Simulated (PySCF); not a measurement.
This PySCF input asks for the NMR shieldings of `C/N=C/C=[C](\F)[GeH2][F]`, C4H7F2GeN; the geometry comes from GFN2-xTB.

```python
import basis_set_exchange as bse
import numpy as np
from pyscf import gto, dft
from pyscf.prop import nmr

atoms = """
C     3.308155   -0.231143   -0.058272
N     1.983182   -0.153709   -0.569229
C     0.994660   -0.091685    0.213985
C    -0.345637   -0.019259   -0.323114
C    -1.463143    0.015256    0.403738
F    -1.405112   -0.031660    1.755658
Ge   -3.306829    0.139490   -0.256348
F    -3.594375    1.845507   -0.502375
H     3.364372   -0.241707    1.039108
H     3.870047    0.620226   -0.445966
H     3.770753   -1.134909   -0.457948
H     1.092107   -0.092088    1.308705
H    -0.436175    0.009118   -1.400086
H    -3.509071   -0.410914   -1.637673
H    -4.327349   -0.214534    0.783538
"""
names = dict.fromkeys(["C", "N", "F", "Ge", "H"], "pcSseg-1")
basis = {el: gto.basis.parse(bse.get_basis(n, elements=[el], fmt="nwchem")) for el, n in names.items()}
mol = gto.M(atom=atoms, basis=basis, charge=0, verbose=0)
mf = dft.RKS(mol, xc="PBE0")
mf.grids.level = 2
mf.grids.alignment = dft.numint.BLKSIZE   # the property module wants whole blocks of grid points
mf.conv_tol = 1e-9
mf.kernel()

calc = nmr.RKS(mf)   # GIAO
C = mf.mo_coeff
Co = C[:, mf.mo_occ > 0]
resp = mf.gen_response(singlet=True, hermi=2)
def vind(x):   # induced exchange potential for any number of trial vectors
    d = np.einsum("pi,xij,qj->xpq", C, 2 * x.reshape(-1, C.shape[1], Co.shape[1]), Co, optimize=True)
    return np.einsum("xpq,pi,qj->xij", resp(d - d.transpose(0, 2, 1)), C, Co, optimize=True).ravel()
mo1, _ = nmr.rhf.solve_mo1(calc, with_cphf=vind)
sigma = calc.kernel(mo1)
for i, s in enumerate(sigma):   # ppm
    w = np.linalg.eigvalsh((s + s.T) / 2)
    print("%2d %-2s iso %8.1f  s11 %8.1f  s22 %8.1f  s33 %8.1f" % (i, mol.atom_pure_symbol(i), w.mean(), *w))
```

**Question.** Give the expected output.

**Answer.** 
```
 0 C  iso    134.6  s11    111.2  s22    117.2  s33    175.5
 1 N  iso   -141.6  s11   -565.3  s22   -123.1  s33    263.6
 2 C  iso     29.4  s11    -72.2  s22     43.1  s33    117.4
 3 C  iso     52.8  s11    -56.7  s22     82.9  s33    132.3
 4 C  iso      6.4  s11    -79.3  s22     31.8  s33     66.8
 5 F  iso    276.6  s11    161.6  s22    249.6  s33    418.6
 6 Ge iso   1330.4  s11   1246.6  s22   1284.3  s33   1460.3
 7 F  iso    413.1  s11    384.6  s22    384.8  s33    469.9
 8 H  iso     28.5  s11     26.3  s22     27.2  s33     31.9
 9 H  iso     27.5  s11     24.8  s22     26.3  s33     31.4
10 H  iso     27.5  s11     24.8  s22     26.3  s33     31.4
11 H  iso     23.1  s11     21.3  s22     21.9  s33     26.2
12 H  iso     25.4  s11     22.2  s22     23.5  s33     30.5
13 H  iso     26.1  s11     20.0  s22     21.4  s33     36.9
14 H  iso     26.1  s11     19.9  s22     21.4  s33     36.9
```

These numbers come from an equivalent density-fitted implementation of the same equations, which agrees with the script to about 0.01 ppm for H and up to a few tenths of a ppm for heavy atoms, so last digits may differ.

Relativistic effects, spin–orbit coupling among them, are left out; they matter for Ge and for the light atoms bonded to it.

Size and cost of the density-fitted run: 195 basis functions, 62 s wall time on 1 thread of an Arm Neoverse N1, shared host; peak memory 0.81 GiB.
